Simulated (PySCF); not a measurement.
**Computed structure and properties of Dy(CN)2**

System: Dy(CN)2 (singlet in the valence; each metal's 4f electrons, 10 of them, lie in its core potential, out of spins and levels); start: displaced along the imaginary mode (C2v). Method: PySCF 2.14.0, RKS B3LYP, Dy lcecp-0-SVP with ECP56, C def2-SVP, N def2-SVP; non-relativistic Hamiltonian with scalar-relativistic core potentials where named; density fitting; no spin-orbit coupling.

Input of the relaxation:

```python
mol = gto.M(atom='''
Dy    -0.05205    -0.01333     0.00000
C      0.24219     0.06201     2.53306
N      0.09713     0.02487     3.70230
C      0.24219     0.06201    -2.53306
N      0.09713     0.02487    -3.70230''',
    basis={'Dy': 'lcecp-0-SVP', 'C': 'def2-SVP', 'N': 'def2-SVP'},
    ecp={'Dy': 'lcecp-0-SVP'},
    charge=0, spin=0)
mf = dft.RKS(mol, xc='B3LYP')
mf.grids.atom_grid = (50, 194)  # f atoms: unpruned, at least (60, 302)
mf = mf.density_fit()  # fitting sets: Dy AutoAux, C def2-universal-JKFIT, N def2-universal-JKFIT
mf.conv_tol = 1e-08; mf.max_cycle = 55
mf.kernel(dm0)  # dm0: converged density of the start geometry
# quasi-Newton relaxation in Cartesian coordinates to a largest gradient under 0.00045 Eh/bohr, steps kept in the point group
```

Run from Python with OMP_NUM_THREADS=2; the lines above give its settings. Where DIIS fails, smearing, a level shift and second-order steps follow.
It took 52 s on 2 threads of Arm Neoverse V1, on a shared host, from the converged density of the start.

Course of the relaxation:

| step | energy above end (eV) | largest force component within the symmetry (eV/Å) |
| --- | --- | --- |
| 0 | 0.0419 | 1.062 |
| 1 | 0.0382 | 1.258 |
| 2 | 0.0258 | 0.121 |
| 3 | 0.0241 | 0.062 |
| 4 | 0.0223 | 0.133 |
| 5 | 0.0204 | 0.203 |
| 6 | 0.0146 | 0.944 |
| 7 | 0.0076 | 0.309 |
| 15 | 0.0008 | 0.038 |
| 16 | 0.0006 | 0.064 |
| 17 | 0.0003 | 0.088 |
| 18 | 0.0000 | 0.010 |
| 19 | 0.0000 | 0.057 |
| 20 | 0.0000 | 0.021 |
(The steps between are left out.)

Relaxed geometry (C2v):

```xyz
5

Dy   -0.6353   -0.1627    0.0000
C     0.2139    0.0548    2.3445
N     0.4170    0.1068    3.4945
C     0.2139    0.0548   -2.3445
N     0.4170    0.1068   -3.4945
```

```
    contact      Å
Dy1–C2 (CN)  2.503
Dy1–C4 (CN)  2.503
```

On the finer grid (75, 302):

```yaml
HOMO: not given (4f levels lie in the core)
LUMO: not given (4f levels lie in the core)
Dipole_about_the_centre_of_mass: 6.42 D
Set_of_Mulliken_populations_of_Dy1_outside_the_core_potential: s 2.31, p 6.20, d 0.52, f 0.01
D3_BJ_dispersion_energy_not_in_the_energies: -0.200 eV
```

```csv
atom,Mulliken (e),Löwdin (e),spin (e)
Dy1,0.95,0.81,0.00
C2,-0.31,-0.32,0.00
N3,-0.17,-0.08,0.00
C4,-0.31,-0.32,0.00
N5,-0.17,-0.08,0.00
```

The 4f levels lie in the core potential and are missing. Their spin isn't counted.

On the grid (50, 194), as all that follows. Harmonic modes: a minimum within the noise of the softest modes; lowest 22 cm⁻¹ (negative: unstable), highest 2246 cm⁻¹, zero-point energy 0.341 eV.

Taking off one CN (charge -1, singlet; the rest: singlet) in vacuum, both parts rigid, costs 7.31 eV; the small basis without counterpoise inflates it. Most of it is the attraction of opposite charges; other ways to part are cheaper, and one spin state was tried for the rest.

Rigid scan of CN along the line from its metal, all other atoms held (where the atom bridges, its other bond changes as well):

distance to C2 (Å), energy (eV) and a bar:
```
     2.20      0.484 ######
     2.30      0.190 ##
     2.40      0.042 #
     2.50      0.000 
     2.60      0.034 
     2.70      0.122 ##
     2.90      0.398 #####
     3.20      0.917 ############
     3.60      1.613 #####################
     4.10      2.355 ##############################
```

One start shape was tried, so this needn't be the lowest isomer.

An lcecp potential fixes the number of 4f electrons, so in runs with it no electron can move into or out of that shell; real Dy(II) is rare or takes another configuration.
